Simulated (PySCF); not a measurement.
## A run with a changed setting

The sound run of ThO2(CO)4 (singlet) uses PySCF 2.14.0, RKS PBE0, Th Stuttgart RSC 1997 with ECP60, O def2-SVP, C def2-SVP; non-relativistic Hamiltonian with scalar-relativistic core potentials where named; density fitting; no spin-orbit coupling, grid (50, 194), threshold 1e-8 and 55 cycles at the relaxed geometry:
```xyz
11

Th    0.1254   -0.0998    0.0000
O    -0.5439    0.5648    1.6797
O    -0.5439    0.5648   -1.6797
C     3.0975    0.3795    0.0000
O     4.1842    0.6687    0.0000
C     0.6362    2.6979    0.0000
O     0.4113    3.8015    0.0000
C    -2.6696   -0.6315    0.0000
O    -3.7767   -0.4242    0.0000
C    -0.3819   -3.0620    0.0000
O    -0.7049   -4.1391    0.0000
```
This run, with dm0 from free metal ions and neutral atoms, differs:

```python
mol = gto.M(atom='''
Th     0.12537    -0.09983    -0.00000
O     -0.54394     0.56477     1.67968
O     -0.54394     0.56477    -1.67968
C      3.09746     0.37950     0.00000
O      4.18416     0.66873     0.00000
C      0.63624     2.69787     0.00000
O      0.18386     0.69803     0.00000
C     -2.66958    -0.63153    -0.00000
O     -3.77671    -0.42419    -0.00000
C     -0.38192    -3.06201    -0.00000
O     -0.70489    -4.13905    -0.00000''',
    basis={'Th': 'Stuttgart RSC 1997', 'O': 'def2-SVP', 'C': 'def2-SVP'},
    ecp={'Th': 'Stuttgart RSC 1997'},
    charge=0, spin=0)
mf = dft.RKS(mol, xc='PBE0')
mf.grids.atom_grid = (50, 194)  # f atoms: unpruned, at least (60, 302)
mf = mf.density_fit()  # fitting sets: Th AutoAux, O def2-universal-JKFIT, C def2-universal-JKFIT
mf.conv_tol = 1e-08; mf.max_cycle = 79
mf.kernel(dm0)
mf.nuc_grad_method().kernel()
```

**Question.** What was changed, and how did it end?

**Answer.** One atom was put far too close to the first. It converged in 70 cycles, 253.210 eV from the sound run, largest force component 1195.24 eV/Å. The cycle limit differs too. These settings are unsound on purpose: the numbers aren't the compound's.
```
init E= -1022.08903813918
cycle= 1 E= -997.437945564124  delta_E= 24.7  |g|= 3.76  |ddm|= 91.2
cycle= 2 E= -947.403649287385  delta_E=   50  |g|= 10.8  |ddm|= 68.4
cycle= 3 E= -994.056173150504  delta_E= -46.7  |g|= 4.62  |ddm|= 24.7
cycle= 4 E= -993.690659247345  delta_E= 0.366  |g|= 4.23  |ddm|= 11.2
cycle= 5 E= -996.966451129419  delta_E= -3.28  |g|= 2.94  |ddm|= 6.44
...
cycle= 68 E= -1001.04455802434  delta_E= 8.92e-08  |g|= 0.000119  |ddm|= 0.00903
cycle= 69 E= -1001.04455799353  delta_E= 3.08e-08  |g|= 5.04e-05  |ddm|= 0.00841
cycle= 70 E= -1001.04455799353  delta_E=    0  |g|= 2.99e-05  |ddm|= 0.000569
Extra cycle  E= -1001.044557993  delta_E= 5.29e-10  |g|= 6.29e-05  |ddm|= 0.000805
converged SCF energy = -1001.044557993
```

Run from Python with OMP_NUM_THREADS=4; the lines above give its settings.
It took 93 s on 4 threads of Arm Neoverse N1, on a shared host.

No frequency check is given that shows the relaxed geometry to be a minimum, and it was reached by following one of several unstable modes of a saddle point.
